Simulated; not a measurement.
Calculated with an electronic-structure code (gas phase, PBE0-D4/def2-TZVP geometries, no zero-point term in ΔE). CCSD(T)/CBS is the MP2 limit (def2-TZVPP, def2-QZVPP) plus CCSD(T) − MP2 in def2-TZVPP, frozen cores. DFT in def2-TZVPP. B3LYP here is the variant with VWN-RPA as its local correlation; programs differ in this. HSE06 is defined as in plane-wave codes. def2 core potentials past Kr. For Ta outer-core shells are correlated without core-valence functions, which leaves a few kJ/mol of doubt a bond. One conformer a species, not always the lowest.

`[F][AlH][CH2][SiH3]` + `[O]=[Ta]([OH])([OH])[Cl]` → `[SiH3][CH2][AlH][Cl]` + `[O]=[Ta]([OH])([OH])[F]`  (redistribution)

| level | ΔE (kJ/mol) | difference from CCSD(T)/CBS |
| --- | --- | --- |
| PBE-D4 | -20.8 | -9.2 |
| revPBE-D4 | -22.5 | -10.9 |
| BLYP-D4 | -17.7 | -6.1 |
| B3LYP-D4 | -17.1 | -5.5 |
| ωB97X-V | -22.3 | -10.7 |
| PBE0 | -19.9 | -8.3 |
| HSE06 | -20.0 | -8.4 |
| BHLYP | -16.6 | -5.0 |
| LC-ωPBE | -25.4 | -13.8 |
| CCSD/CBS(def2) | -13.6 | -2.0 |
| CCSD(T)/CBS | -11.6 | 0 |

Largest T1 diagnostic among the species: 0.020.

At CCSD(T), def2-SVP lies −12.5 kJ/mol from the extrapolated value and def2-TZVPP −1.4 kJ/mol. Leaving LDA and LC-ωPBE aside and taking each functional with its dispersion term where it has one, the values, not all of them listed here, spread over 10.0 kJ/mol, from revPBE-D4 to B2PLYP. In def2-TZVPP, CCSD(T) changes the Hartree–Fock value by +7.2 kJ/mol (the triples alone add +2.0 kJ/mol) and MP2 changes it by +15.2 kJ/mol.

CCSD(T)/CBS has its own doubt, a few kJ/mol and more with outer-core shells, so smaller differences from it don't rank the levels.

Wall-clock times of runs on species here (7 to 10 atoms): BLYP-D4/def2-TZVPP single point (4 runs), 2.2 to 8.1 s each; PBE0-D4/def2-TZVPP single point (4 runs), 2.8 to 11 s each; wB97X-V/def2-TZVPP single point (4 runs), 9 to 21 s each; CCSD(T)/def2-TZVPP single point (4 runs), 1.7 to 6.2 min each. They ran on 2 to 4 threads of various AMD EPYC, Arm Neoverse and Intel Xeon processors. The hosts were shared, so the times are rough. The program was a development build.
